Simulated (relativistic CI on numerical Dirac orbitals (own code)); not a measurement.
## Energy levels of Cn54+

Calculated at this level of theory: Dirac-Coulomb-Breit CI, orbitals from a KLI potential per configuration, QED by a radiative potential, unscaled Slater integrals (own radial code, finite nucleus).

CI space (outside the closed core [Ar] 3d10): 4s²4p⁶4d¹⁰4f¹², 4s²4p⁶4d⁹4f¹³, 4s²4p⁶4d¹⁰4f¹¹5s, 4s²4p⁶4d⁸4f¹⁴, 4s²4p⁶4d¹⁰4f¹⁰5s², 4s²4p⁵4d¹⁰4f¹³, 4s²4p⁶4d¹⁰4f¹¹5p, 4s²4p⁶4d¹⁰4f¹⁰5s5p, 4s²4p⁶4d⁹4f¹²5s, 4s²4p⁴4d¹⁰4f¹⁴, 4s²4p⁶4d⁸4f¹³5s, 4s4p⁶4d¹⁰4f¹³, 4s²4p⁶4d¹⁰4f¹¹5f, 4s²4p⁵4d¹⁰4f¹¹5s², 4p⁶4d¹⁰4f¹⁴, 4s4p⁶4d⁹4f¹⁴. Levels of other configurations are missing.

The lowest level is 4s²4p⁶4d¹⁰4f¹² ³H6, with 92 % of that term; Hund's rules for 4s²4p⁶4d¹⁰4f¹² give ³H with J = 6, in agreement.

```csv
No.,Configuration,Term,J,E (Ry),%,Landé g,jj configuration (%)
1,4s²4p⁶4d¹⁰4f¹²,³H,6,0.0000,92,1.144,4f7/2^6 (99)
2,4s²4p⁶4d¹⁰4f¹²,³F,4,0.1506,60,1.133,4f7/2^6 (100)
3,4s²4p⁶4d¹⁰4f¹²,¹D,2,0.7643,53,1.082,4f7/2^6 (99)
4,4s²4p⁶4d¹⁰4f¹²,³P,0,1.7632,55,,4f7/2^6 (98)
5,4s²4p⁶4d¹⁰4f¹²,³H,5,2.7425,100,1.023,4f5/2^5 4f7/2^7 (100)
6,4s²4p⁶4d¹⁰4f¹²,¹G,4,2.9432,38,1.032,4f5/2^5 4f7/2^7 (100)
7,4s²4p⁶4d¹⁰4f¹²,³F,3,2.9998,100,1.074,4f5/2^5 4f7/2^7 (100)
8,4s²4p⁶4d¹⁰4f¹²,³P,2,3.5394,57,1.149,4f5/2^5 4f7/2^7 (98)
9,4s²4p⁶4d¹⁰4f¹²,¹I,6,3.6496,92,1.003,4f5/2^5 4f7/2^7 (99)
10,4s²4p⁶4d¹⁰4f¹²,³P,1,3.9062,100,1.492,4f5/2^5 4f7/2^7 (100)
11,4s²4p⁶4d¹⁰4f¹²,³H,4,5.6630,71,0.855,4f5/2^4 4f7/2^8 (100)
12,4s²4p⁶4d¹⁰4f¹²,³F,2,6.1795,44,0.906,4f5/2^4 4f7/2^8 (99)
13,4s²4p⁶4d¹⁰4f¹²,¹S,0,7.4362,55,,4f5/2^4 4f7/2^8 (98)
14,4s²4p⁶4d¹⁰4f¹¹5s,⁵I°,8,32.9027,75,1.207,4f7/2^5 5s (98)
15,4s²4p⁶4d¹⁰4f¹¹5s,³I°,7,33.1306,55,1.100,4f7/2^5 5s (98)
16,4s²4p⁶4d¹⁰4f¹¹5s,³G°,5,33.3883,47,1.230,4f7/2^5 5s (99)
17,4s²4p⁶4d¹⁰4f¹¹5s,³F°,4,33.5185,25,1.046,4f7/2^5 5s (99)
18,4s²4p⁶4d¹⁰4f¹¹5s,³H°,6,33.5786,49,1.210,4f7/2^5 5s (98)
19,4s²4p⁶4d¹⁰4f¹¹5s,³G°,5,33.7309,28,1.059,4f7/2^5 5s (98)
20,4s²4p⁶4d¹⁰4f¹¹5s,³P°,2,33.7327,40,1.386,4f7/2^5 5s (99)
21,4s²4p⁶4d¹⁰4f¹¹5s,³D°,1,33.7923,41,0.919,4f7/2^5 5s (100)
22,4s²4p⁶4d¹⁰4f¹¹5s,³D°,3,34.2886,61,1.294,4f7/2^5 5s (97)
23,4s²4p⁶4d¹⁰4f¹¹5s,³D°,2,34.3722,35,1.010,4f7/2^5 5s (97)
24,4s²4p⁶4d¹⁰4f¹¹5s,³F°,4,34.5928,51,1.257,4f7/2^5 5s (96)
25,4s²4p⁶4d¹⁰4f¹¹5s,¹F°,3,34.7011,28,1.034,4f7/2^5 5s (96)
26,4s²4p⁶4d¹⁰4f¹¹5s,⁵I°,7,35.6647,72,1.148,4f5/2^5 4f7/2^6 5s (99)
27,4s²4p⁶4d¹⁰4f¹¹5s,⁵I°,6,35.7646,49,1.028,4f5/2^5 4f7/2^6 5s (99)
28,4s²4p⁶4d¹⁰4f¹¹5s,⁵F°,5,36.1079,38,1.145,4f5/2^5 4f7/2^6 5s (99)
29,4s²4p⁶4d¹⁰4f¹¹5s,³H°,4,36.1341,32,1.002,4f5/2^5 4f7/2^6 5s (99)
30,4s²4p⁶4d¹⁰4f¹¹5s,³H°,6,36.2017,38,1.183,4f5/2^5 4f7/2^6 5s (99)
```

Energies count from the lowest computed level; ° marks odd parity. Filled j subshells are mostly left out of the jj labels.

The mean weight of the leading LS term, summed over parents, in these 30 levels is 56 %, and that of the leading jj configuration (from the same eigenvectors) 99 %, so jj coupling describes them better and the LS labels are nominal.

At this charge energies of transitions that change n are usually good to better than 1 %, and those within a shell (Δn = 0) to a few per cent.

LS names give the leading component of a level, which can be under half, so a name can repeat, a term be missing and a line seem to break the LS rules.

Time and hardware: the run behind this needed 1.7 s of wall time on one thread (processor not recorded).
